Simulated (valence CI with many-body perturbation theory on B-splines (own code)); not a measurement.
# Hyperfine factors and g values of Rf LXXIV

Computed by configuration interaction combined with many-body perturbation theory (CI+MBPT): three valence electrons over a frozen Dirac-Fock core [Ar] 3d10, radial functions for each j: 11 s, 11 p, 9 d, 7 f, 5 g, 2 h, 1 i, with the one-electron correlation potential Σ1, the two-electron term Σ2, the three-electron term Σ3, Breit, model QED; selected CI, second order for the rest (own B-spline code, finite nucleus).

The last digits are not significant, and no measured levels were compared; by estimate large intervals hold to a few tenths of a per cent, small ones and those within an open d or f shell to about a per cent.

A/g_I is the dipole constant over the nuclear g factor μ/I (μ in nuclear magnetons, uniformly magnetised nucleus), B/Q the quadrupole constant per barn. Both hold the static response of the core; the bare values leave it out. Large factors of s and p1/2 electrons are usually good to 5 to 10 %; those of open d and f shells near neutrality can be off by tens of per cent, and small factors of p3/2, d and f electrons come from cancelling terms and can be off by a factor of two or in sign, in half-filled shells by more. B is blank for J = 1/2, where it vanishes, and for nearly pure S terms. Energies count from the lowest level.

Levels are named by their leading jj configuration (3d3/2^4 stands for four electrons in 3d with j = 3/2), which in mixed levels can hold well under half, so a name can repeat and another be missing. Letters in brackets count levels of one name in rising energy.

```
                     Level  E (× 10³ cm⁻¹)      g  A/g_I (MHz)  A/g_I bare  B/Q (MHz/b)  B/Q bare
        (4s^2 4p1/2) J=1/2            0.00  0.648      4830000     4720000                       
        (4s 4p1/2^2) J=1/2          1502.0  2.038     1.23e+07    1.20e+07                       
        (4s^2 4p3/2) J=3/2          5042.7  1.322       232000      223000       530000    518000
(4s 4p1/2 4p3/2) J=3/2 [a]          6352.4  1.617      2370000     2300000       434000    424000
    (4s 4p1/2 4p3/2) J=5/2          6469.8  1.326      3550000     3460000       472000    461000
(4s 4p1/2 4p3/2) J=3/2 [b]          6616.4  1.013       358000      348000       248000    242000
    (4s 4p1/2 4p3/2) J=1/2          6640.0  1.299     -5300000    -5170000                       
        (4s^2 4d3/2) J=3/2          7268.2  0.798        86200       87700       102000    101000
     (4p1/2^2 4p3/2) J=3/2          8109.6  1.307       282000      272000       498000    487000
        (4s^2 4d5/2) J=5/2          8210.6  1.191        66100       66400        96400     94700
(4s 4p1/2 4d3/2) J=3/2 [a]          8463.7  0.513      -956000     -930000        97100     95900
    (4s 4p1/2 4d3/2) J=5/2          8577.5  1.011      3480000     3400000        69900     69800
    (4s 4p1/2 4d3/2) J=1/2          8747.7  0.422     -5510000    -5370000                       
(4s 4p1/2 4d3/2) J=3/2 [b]          8783.6  1.237      3310000     3230000        66100     65100
(4s 4p1/2 4d5/2) J=5/2 [a]          9534.9  1.354      1080000     1060000        92500     90800
    (4s 4p1/2 4d5/2) J=7/2          9627.9  1.229      2460000     2400000        48600     48000
(4s 4p1/2 4d5/2) J=5/2 [b]          9703.6  1.032         7940       10900        95700     93900
    (4s 4p1/2 4d5/2) J=3/2          9723.0  1.118     -3270000    -3190000        49100     48300
     (4p1/2^2 4d3/2) J=3/2           10180  0.782       118000      116000        99100     98200
        (4s^2 4f5/2) J=5/2           10448  0.847        19100       22100        32400     29200
        (4s^2 4f7/2) J=7/2           10760  1.134        38200       39200        34100     28900
     (4p1/2^2 4d5/2) J=5/2           11234  1.186        -1300        3300        80200     78800
        (4s 4p3/2^2) J=5/2           11453  1.442      2640000     2580000        60200     58900
        (4s 4p3/2^2) J=1/2           11676  1.958     1.23e+07    1.20e+07                       
        (4s 4p3/2^2) J=3/2           11708  1.174     -2220000    -2170000       -52000    -51000
(4s 4p1/2 4f5/2) J=5/2 [a]           11758  0.697      -706000     -685000        30100     27100
    (4s 4p1/2 4f5/2) J=7/2           11855  0.990      2430000     2370000        -7380     -9590
(4s 4p1/2 4f5/2) J=5/2 [b]           11918  1.064      1680000     1640000        54700     51800
    (4s 4p1/2 4f5/2) J=3/2           11927  0.664     -3340000    -3250000         4390      2990
(4s 4p1/2 4f7/2) J=7/2 [a]           12092  1.220       537000      526000        25800     20800
    (4s 4p1/2 4f7/2) J=9/2           12190  1.178      1910000     1870000       -19700    -23800
(4s 4p1/2 4f7/2) J=7/2 [b]           12222  1.051        70300       71400        61600     56400
    (4s 4p1/2 4f7/2) J=5/2           12243  1.065     -2320000    -2260000         3780       351
     (4p1/2 4p3/2^2) J=3/2           13092  1.447      -637000     -624000        15300     14900
     (4p1/2 4p3/2^2) J=5/2           13105  1.178      1210000     1180000        11600     11300
     (4p1/2 4p3/2^2) J=1/2           13216  0.654      4880000     4750000                       
     (4p1/2^2 4f5/2) J=5/2           13455  0.848        51300       51300        13900     11100
(4s 4p3/2 4d3/2) J=3/2 [a]           13619  1.270      1250000     1220000          551      -255
(4s 4p3/2 4d3/2) J=1/2 [a]           13622  2.204      5710000     5560000                       
(4s 4p3/2 4d3/2) J=5/2 [a]           13629  1.219      1640000     1600000       221000    216000
```

Run time: the run behind this needed 3.2 min (wall time) on one thread of Intel Xeon Platinum 8488C (Sapphire Rapids). The host was shared, so the time is rough.
